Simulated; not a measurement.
Isolated molecules relaxed with PBE0-D4/def2-TZVP; ΔE leaves out vibrations. CBS: MP2 limit from def2 TZ/QZ plus the TZ coupled-cluster correction, frozen cores. This one scheme is used for every species. Functionals use def2-TZVPP. For Ga outer-core shells are correlated without core-valence functions, which leaves a few kJ/mol of doubt a bond. Scalar relativity is left out up to krypton. Each species was taken in one conformer, which may not be the lowest.

`[SiH3]C[CH2][GaH2]` + `[OH][AlH2]` → `[AlH2][O][GaH2]` + `CC[SiH3]`  (ligand exchange at a Ga–C bond)

`[SiH3]C[CH2][GaH2]`:

Cartesian coordinates in Å:
```
Si -0.219 -1.457 -0.573
C 1.065 -0.104 -0.560
C 0.303 1.199 -0.271
Ga -0.834 0.911 1.347
H -1.073 -1.168 0.650
H -1.140 -1.354 -1.735
H 0.267 -2.855 -0.442
H 1.773 -0.322 0.248
H 1.645 -0.072 -1.489
H 0.993 2.032 -0.103
H -0.325 1.476 -1.122
H -0.097 0.419 2.651
H -2.357 1.294 1.398
```

`[OH][AlH2]`:

```xyz
5

O    -0.250    1.098   -0.462
Al    0.181   -0.478   -0.007
H    -0.685    1.714    0.125
H    -0.139   -0.987    1.459
H     0.893   -1.346   -1.115
```

`[AlH2][O][GaH2]`:

```xyz
7

Al   -1.391   -0.959    0.076
O    -0.015   -0.009   -0.001
Ga    1.440    0.993   -0.079
H    -1.231   -2.535    0.046
H    -2.803   -0.247    0.176
H     2.081    1.370    1.294
H     1.919    1.388   -1.511
```

`CC[SiH3]`:

Cartesian coordinates in Å:
```
C 1.239 -0.659 -0.220
C 0.128 -0.139 0.688
Si -1.258 0.715 -0.245
H 2.030 -1.150 0.353
H 1.702 0.153 -0.788
H 0.858 -1.385 -0.942
H 0.531 0.567 1.421
H -0.308 -0.960 1.268
H -1.884 -0.223 -1.217
H -0.728 1.881 -1.006
H -2.311 1.200 0.688
```

```
             level  ΔE (eV)
           PBE0-D4    -0.93
      MP2/def2-SVP    -1.28
  CCSD(T)/def2-SVP    -1.28
CCSD(T)/def2-TZVPP    -1.02
```

(1) What does CCSD(T)/CBS give? (Estimate.)

(2) What do rigid-rotor, harmonic-oscillator terms from PBE0-D4/def2-TZVP frequencies (298.15 K, 1 bar) make of the CCSD(T)/CBS value? (Estimate.)

Largest T1 diagnostic among the species: 0.015.

Answers

(1) Computed: -0.96 eV. The listed levels differ from it by 0.03, -0.32, -0.32, -0.06 eV.

(2) The program gave: ΔZPE = +0.02 eV, ΔH = -0.92 eV, ΔS = 25 J/(mol·K), ΔG = -0.99 eV.

From BLYP to BHLYP (50 % exact exchange), in def2-TZVPP and without D4, ΔE moves by −0.04 eV. Leaving LDA and LC-ωPBE aside and taking each functional with its dispersion term where it has one, the values, not all of them listed here, spread over 0.24 eV, from B2PLYP to revPBE-D4. LDA lies +0.17 eV from PBE without D4. At CCSD(T), def2-SVP lies −0.32 eV from the extrapolated value and def2-TZVPP −0.06 eV.

CCSD(T)/CBS has its own doubt, a few kJ/mol and more with outer-core shells, so smaller differences from it don't rank the levels.

Wall times of runs on species here (5 to 13 atoms): revPBE-D4/def2-TZVPP single point (4 runs), 0.5 to 3 s each; LC-wPBE/def2-TZVPP single point (3 runs), 0.86 to 4 s each; PBE0-D4/def2-TZVPP single point (4 runs), 0.7 to 4.8 s each; CCSD(T)/def2-SVP single point (4 runs), 0.51 to 10 s each; CCSD(T)/def2-TZVPP single point (4 runs), 2.9 s to 4.9 min each; PBE0-D4/def2-TZVP vibrational analysis (4 runs), 22 s to 3.8 min each. They ran on 2 to 4 threads of Arm Neoverse V1 or Arm Neoverse V2 (where recorded). Some hosts were shared, so the times are rough. The program was a development build.
